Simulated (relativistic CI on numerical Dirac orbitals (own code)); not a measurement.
## Inner-shell lines of Sg94+

Calculated at this level of theory: Dirac-Coulomb-Breit CI, separate exchange-only KLI orbitals for each configuration, model QED, valence Slater integrals scaled by 0.85 (own radial code, finite nucleus).

Configurations in the expansion (outside the closed core 1s2 2p6): 2s2 3s2, 2s 3s2 3p, 2s 3s2 4p, 2s2 3s 3p, 2s 3s 3p2, 2s 3s 3p 4p. Levels of other configurations are missing.

The table holds the strongest lines. The upper levels have an inner-shell vacancy. Auger decay, open to those above the ionisation limit, is not computed, and radiative decays to configurations outside the model are missing too. Absolute energies can be off by a few tenths of a per cent, and at this charge the scaling can make term splittings too narrow, so close lines can change order. LS names give the leading component, which can be well under half, for lower levels too. Brackets number the levels in order of energy.

```tsv
E (eV)	Upper	Lower	A (s⁻¹)	gA (s⁻¹)
25746.0	2s 3s 3p2 5P_2 [12]	2s2 3s 3p 3P°_2 [4]	1.17e+15	5.84e+15
25747.6	2s 3s 3p2 3D_2 [15]	2s2 3s 3p 1P°_1 [5]	8.84e+14	4.42e+15
25748.0	2s 3s 3p2 5P_1 [8]	2s2 3s 3p 3P°_1 [3]	2.50e+15	7.49e+15
25768.7	2s 3s 3p2 3D_3 [13]	2s2 3s 3p 3P°_2 [4]	2.51e+15	1.75e+16
25769.2	2s 3s2 3p 3P°_1 [6]	2s2 3s2 1S_0 [1]	2.53e+15	7.60e+15
25770.5	2s 3s 3p2 1P_1 [17]	2s2 3s 3p 1P°_1 [5]	2.18e+15	6.54e+15
25771.3	2s 3s 3p2 5P_1 [8]	2s2 3s 3p 3P°_0 [2]	1.26e+15	3.78e+15
25776.0	2s 3s 3p2 3P_1 [14]	2s2 3s 3p 3P°_2 [4]	1.95e+15	5.86e+15
25799.7	2s 3s 3p2 3D_2 [15]	2s2 3s 3p 3P°_2 [4]	9.43e+14	4.72e+15
25802.0	2s 3s 3p2 1D_2 [19]	2s2 3s 3p 1P°_1 [5]	1.54e+15	7.72e+15
25809.5	2s 3s 3p2 3P_0 [9]	2s2 3s 3p 3P°_1 [3]	3.60e+15	3.60e+15
28019.2	2s 3s 3p2 3P_1 [14]	2s2 3s 3p 3P°_0 [2]	1.20e+15	3.61e+15
28019.5	2s 3s 3p2 3D_2 [15]	2s2 3s 3p 3P°_1 [3]	1.41e+15	7.03e+15
28042.5	2s 3s 3p2 1P_1 [17]	2s2 3s 3p 3P°_1 [3]	1.17e+15	3.50e+15
28045.9	2s 3s2 3p 1P°_1 [11]	2s2 3s2 1S_0 [1]	1.64e+15	4.92e+15
28048.3	2s 3s 3p2 1P_1 [23]	2s2 3s 3p 1P°_1 [5]	2.09e+15	6.27e+15
28057.9	2s 3s 3p2 3P_2 [21]	2s2 3s 3p 3P°_2 [4]	2.13e+15	1.06e+16
33705.4	2s 3s 3p 4p 3D_2 [30]	2s2 3s 3p 3P°_1 [3]	8.90e+14	4.45e+15
33751.1	2s 3s 3p 4p 3D_3 [45]	2s2 3s 3p 3P°_2 [4]	9.22e+14	6.45e+15
33791.5	2s 3s 3p 4p 3D_2 [51]	2s2 3s 3p 1P°_1 [5]	6.93e+14	3.47e+15
```

Time and hardware: the run behind this took 0.44 s of wall time on one thread (processor not recorded).
